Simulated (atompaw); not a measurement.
Pseudopotential generation for Np (Z = 93): PAW (atompaw), PBE, scalar-relativistic.

atompaw 4.2.0.5 input, output lines left out:

```
Np 93
GGA-PBE scalarrelativistic loggrid 2001 logderivrange -6 5 276
7 7 6 5 0 0
7 0 1.5
7 1 0
6 2 1.5
5 3 4
0 0 0
c
c
c
c
c
v
v
c
c
c
c
v
v
c
c
c
v
c
v
3
3.00 2.60 2.55 1.95
n
n
y
2.4
n
y
0.1
n
bloechl sinc
bessel
```

All-electron outer shells of the reference configuration (PBE, scalar-relativistic, ld1.x):

```csv
shell,level (eV),outermost node (bohr),outermost maximum (bohr)
5p,-216.94,0.40,0.69
5d,-104.23,0.42,0.78
6s,-49.50,0.76,1.32
6p,-23.58,0.87,1.58
7s,-4.14,1.71,3.42
5f,-3.85,0.43,1.02
6d,-2.03,1.05,2.38
7p,-1.08,2.18,5.04
```

(1) Estimate the cutoffs (Ry, on a coarse ladder) from which the occupation-weighted sum of valence levels, in a spherical-Bessel basis at the reference potential, stays within 10 and 1 mRy of its value at 400 Ry.

(2) What does a ghost test show?

(3) Is the overlap operator S = 1 + Σ q|β⟩⟨β| positive definite (Bessel basis up to 400 Ry)?

(4) Which valence shell sets the plane-wave cutoff?

## Answers

(1) 25 Ry and 35 Ry.

(2) No extra level below or beside the all-electron valence levels (s, p, d, f tested).

(3) Yes: its lowest eigenvalue is 0.39 (s channel).

(4) 5f: its level needs 30 Ry to come within 1 mRy, against 15 Ry for 6s.

The atompaw run behind this took 22 s of wall time on one thread (processor not recorded).
